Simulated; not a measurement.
**Nudged elastic band run: CH₇ClSi₂**

Input:

```yaml
crystal:
  periodic: [false, false, false]
  atoms:
    - { symbol: Si, position_ang: [0.54225, 0.102278, -0.010973] }
    - { symbol: C, position_ang: [0.688615, -0.089868, 1.854651] }
    - { symbol: H, position_ang: [-0.295782, -0.259291, 2.318054] }
    - { symbol: H, position_ang: [1.341174, -0.941693, 2.104767] }
    - { symbol: H, position_ang: [1.128403, 0.821877, 2.2929] }
    - { symbol: H, position_ang: [1.8953, 0.309002, -0.60532] }
    - { symbol: Si, position_ang: [-0.926439, 1.826402, -0.658957] }
    - { symbol: H, position_ang: [-2.289568, 1.563324, -0.108649] }
    - { symbol: H, position_ang: [-0.446997, 3.14251, -0.133543] }
    - { symbol: H, position_ang: [-1.010872, 1.906127, -2.146603] }
    - { symbol: Cl, position_ang: [-0.222885, -1.678767, -0.825426] }
basis:
  gaussian: { orbitals: def2-SVP }
hamiltonian:
  xc: b3lyp
neb:
  order_check: false
  images: 5
  f_tol: 0.03
  max_iterations: 60
  final_atoms:
    - { symbol: Si, position_ang: [-0.11560647, -0.48491332, -1.27898799] }
    - { symbol: C, position_ang: [1.4536162, 0.08335481, 1.83897429] }
    - { symbol: H, position_ang: [0.47041865, -0.40764454, 1.88267855] }
    - { symbol: H, position_ang: [2.18007847, -0.50421882, 2.41924257] }
    - { symbol: H, position_ang: [1.37677971, 1.09747121, 2.2557883] }
    - { symbol: H, position_ang: [1.80668459, 0.14373419, 0.79583389] }
    - { symbol: Si, position_ang: [-1.08951074, 1.7226682, -0.92119816] }
    - { symbol: H, position_ang: [-2.33085116, 1.80776481, -1.75608663] }
    - { symbol: H, position_ang: [-1.47181559, 1.94044011, 0.50700138] }
    - { symbol: H, position_ang: [-0.17825377, 2.83253016, -1.34431482] }
    - { symbol: Cl, position_ang: [-1.6983409, -1.5292858, -0.31803038] }
  initial_path:
    images:
      - { positions_ang: [[0.54225, 0.102278, -0.010973], [0.688615, -0.089868, 1.854651], [-0.295782, -0.259291, 2.318054], [1.341174, -0.941693, 2.104767], [1.128403, 0.821877, 2.2929], [1.8953, 0.309002, -0.60532], [-0.926439, 1.826402, -0.658957], [-2.289568, 1.563324, -0.108649], [-0.446997, 3.14251, -0.133543], [-1.010872, 1.906127, -2.146603], [-0.222885, -1.678767, -0.825426]] }
      - { positions_ang: [[0.36154478, 0.06927821, -0.00909681], [0.84213255, -0.0650341, 1.80853029], [-0.14846724, -0.28086843, 2.23801352], [1.53140659, -0.87191225, 2.09836364], [1.21310482, 0.88156122, 2.22753868], [1.80927739, 0.20435947, -0.3135955], [-0.96239205, 1.82584518, -0.68458718], [-2.33239468, 1.54188168, -0.42865596], [-0.63564948, 3.04434663, 0.01275372], [-0.79182549, 2.04666347, -2.07290928], [-0.48353819, -1.69422008, -0.79545412]] }
      - { positions_ang: [[0.18083956, 0.03627843, -0.00722061], [0.99565009, -0.04020019, 1.76240957], [-0.00115248, -0.30244586, 2.15797304], [1.72163918, -0.80213151, 2.09196027], [1.29780665, 0.94124545, 2.16217735], [1.72325477, 0.09971693, -0.02187101], [-0.99834511, 1.82528837, -0.71021736], [-2.37522135, 1.52043936, -0.74866291], [-0.82430195, 2.94618325, 0.15905045], [-0.57277898, 2.18719993, -1.99921555], [-0.74419138, -1.70967316, -0.76548224]] }
      - { positions_ang: [[0.00013435, 0.00327864, -0.00534442], [1.14916764, -0.01536629, 1.71628886], [0.14616229, -0.32402329, 2.07793256], [1.91187177, -0.73235076, 2.08555691], [1.38250847, 1.00092967, 2.09681603], [1.63723216, -0.0049256, 0.26985349], [-1.03429816, 1.82473155, -0.73584753], [-2.41804803, 1.49899704, -1.06866987], [-1.01295443, 2.84801988, 0.30534717], [-0.35373248, 2.3277364, -1.92552183], [-1.00484457, -1.72512624, -0.73551035]] }
      - { positions_ang: [[-0.03844593, -0.15945201, -0.42989228], [1.25065049, 0.01754074, 1.757184], [0.25424774, -0.35189704, 2.01284789], [2.00127401, -0.65630678, 2.19678546], [1.38059888, 1.03311018, 2.14980678], [1.6937163, 0.04462766, 0.44518029], [-1.05270236, 1.79071043, -0.79763108], [-2.38898241, 1.60191963, -1.29780879], [-1.16590815, 2.54549329, 0.37256524], [-0.29523957, 2.49600099, -1.73178616], [-1.23601001, -1.65984609, -0.59635036]] }
      - { positions_ang: [[-0.0770262, -0.32218266, -0.85444013], [1.35213335, 0.05044778, 1.79807914], [0.36233319, -0.37977079, 1.94776322], [2.09067624, -0.5802628, 2.30801402], [1.3786893, 1.06529069, 2.20279754], [1.75020045, 0.09418093, 0.62050709], [-1.07110655, 1.75668931, -0.85941462], [-2.35991678, 1.70484222, -1.52694771], [-1.31886187, 2.2429667, 0.43978331], [-0.23674667, 2.66426557, -1.53805049], [-1.46717545, -1.59456594, -0.45719037]] }
      - { positions_ang: [[-0.11560647, -0.48491332, -1.27898799], [1.4536162, 0.08335481, 1.83897429], [0.47041865, -0.40764454, 1.88267855], [2.18007847, -0.50421882, 2.41924257], [1.37677971, 1.09747121, 2.2557883], [1.80668459, 0.14373419, 0.79583389], [-1.08951074, 1.7226682, -0.92119816], [-2.33085116, 1.80776481, -1.75608663], [-1.47181559, 1.94044011, 0.50700138], [-0.17825377, 2.83253016, -1.34431482], [-1.6983409, -1.5292858, -0.31803038]] }
```

Launched with:

```bash
$ dft run input.yaml --threads 2 --pin off --max-ram 3072MiB --backend cpu --events-out ev --progress --plain --runs-dir out
```

Output, in part (warnings, iteration lines, the closing report on the highest movable image, with atoms numbered from 0):

```
NEB end point (image 0): max|allowed force component| = 2.373e-2 eV/Å (the criterion of neb.relax_end_points is 1.000e-2)
NEB end point (image 6): max|allowed force component| = 2.256e-2 eV/Å (the criterion of neb.relax_end_points is 1.000e-2)
NEB iter   1: max|band force component| = 5.171e0 eV/Å  barrier→ = 4.6541 eV  barrier← = 2.9119 eV  Δτ_max = 0.2000 Å  (185 SCF iters)
NEB iter   2: max|band force component| = 2.761e0 eV/Å  barrier→ = 3.2965 eV  barrier← = 1.5543 eV  Δτ_max = 0.2000 Å  (142 SCF iters)
NEB iter   3: max|band force component| = 1.462e0 eV/Å  barrier→ = 2.5418 eV  barrier← = 0.7996 eV  Δτ_max = 0.1976 Å  (136 SCF iters)
NEB iter   4: max|band force component| = 6.209e-1 eV/Å  barrier→ = 2.4971 eV  barrier← = 0.7549 eV  Δτ_max = 0.1983 Å  (133 SCF iters)
NEB iter   5: max|band force component| = 8.220e-1 eV/Å  barrier→ = 2.1511 eV  barrier← = 0.4089 eV  CI = image 4  Δτ_max = 0.2000 Å  (131 SCF iters)
NEB iter   6: max|band force component| = 1.152e0 eV/Å  barrier→ = 2.6205 eV  barrier← = 0.8783 eV  CI = image 4  Δτ_max = 0.1992 Å  (129 SCF iters)
NEB iter   7: max|band force component| = 1.512e0 eV/Å  barrier→ = 3.0220 eV  barrier← = 1.2799 eV  CI = image 4  Δτ_max = 0.1983 Å  (129 SCF iters)
NEB iter   8: max|band force component| = 1.363e0 eV/Å  barrier→ = 3.2149 eV  barrier← = 1.4728 eV  CI = image 4  Δτ_max = 0.1967 Å  (124 SCF iters)
NEB iter   9: max|band force component| = 4.650e-1 eV/Å  barrier→ = 3.1001 eV  barrier← = 1.3579 eV  CI = image 4  Δτ_max = 0.1805 Å  (125 SCF iters)
NEB iter  10: max|band force component| = 1.645e-1 eV/Å  barrier→ = 3.0833 eV  barrier← = 1.3411 eV  CI = image 4  Δτ_max = 0.0859 Å  (125 SCF iters)
NEB iter  11: max|band force component| = 1.583e-1 eV/Å  barrier→ = 3.0889 eV  barrier← = 1.3468 eV  CI = image 4  Δτ_max = 0.1510 Å  (121 SCF iters)
NEB iter  12: max|band force component| = 1.116e-1 eV/Å  barrier→ = 3.0859 eV  barrier← = 1.3437 eV  CI = image 4  Δτ_max = 0.0842 Å  (125 SCF iters)
NEB iter  13: max|band force component| = 4.536e-2 eV/Å  barrier→ = 3.0853 eV  barrier← = 1.3431 eV  CI = image 4  Δτ_max = 0.0487 Å  (116 SCF iters)
NEB iter  14: max|band force component| = 2.702e-2 eV/Å  barrier→ = 3.0852 eV  barrier← = 1.3430 eV  CI = image 4  Δτ_max = 0.0000 Å  (241 SCF iters)
Total energy: -29419.31842728 eV, -1081.1400110722 hartree
Atom 0 at     0.480402    -0.169447    -0.645721 Å, force     0.001020     0.001023    -0.003297 eV/Å
Atom 1 at     0.861468     0.118410     1.598973 Å, force     0.000444    -0.000441     0.027032 eV/Å
Atom 2 at    -0.169164    -0.083037     1.920020 Å, force     0.001263     0.003200    -0.005281 eV/Å
Atom 3 at     1.535997    -0.597169     2.091121 Å, force     0.000440    -0.002270    -0.004963 eV/Å
Atom 4 at     1.167203     1.153096     1.798807 Å, force    -0.002745     0.000428    -0.004716 eV/Å
Atom 5 at     1.655245    -0.270304     0.309940 Å, force     0.001204    -0.000691    -0.006025 eV/Å
Atom 6 at    -0.854059     1.785485    -0.634492 Å, force    -0.004025    -0.001503    -0.001473 eV/Å
Atom 7 at    -2.280258     1.357317    -0.728545 Å, force    -0.000075    -0.000819    -0.000094 eV/Å
Atom 8 at    -0.664302     2.610317     0.597013 Å, force     0.002332     0.001803     0.001972 eV/Å
Atom 9 at    -0.525500     2.632315    -1.818605 Å, force     0.000673    -0.001482    -0.001328 eV/Å
Atom 10 at    -0.803833    -1.835081    -0.407610 Å, force    -0.000531     0.000753    -0.001828 eV/Å
Dipole moment:     0.184837     0.288391     0.252661 e Å
```

The forces met the threshold. Neighbouring images differ by up to 2.2 eV, so the band resolves the path poorly. A vibrational analysis at the climbing image gives 2 clearly imaginary modes (1228i, 131i cm⁻¹): a point of higher order, so a lower path passes nearby. The orbitals stay closed-shell, which can raise the energy where a bond breaks towards radicals; this wasn't checked here.

Final band (atoms are numbered from 1 in the order of the input):

| image | path coordinate (Å) | energy (eV) | Si1–C2 (Å) | Si1–H6 (Å) | C2–H6 (Å) |
| --- | --- | --- | --- | --- | --- |
| 0 | 0.00 | 0.00 | 1.88 | 1.49 | 2.77 |
| 1 | 0.78 | 0.02 | 1.88 | 1.49 | 2.77 |
| 2 | 1.57 | 0.07 | 1.88 | 1.49 | 2.73 |
| 3 | 2.35 | 0.91 | 1.90 | 1.45 | 2.24 |
| 4 | 3.14 | 3.09 | 2.29 | 1.52 | 1.56 |
| 5 | 4.67 | 1.78 | 3.33 | 2.55 | 1.11 |
| 6 | 6.19 | 1.74 | 3.54 | 2.90 | 1.10 |

The run took 5.3 min on 2 threads of Arm Neoverse N1, with other jobs on the host, peak memory 0.22 GiB.
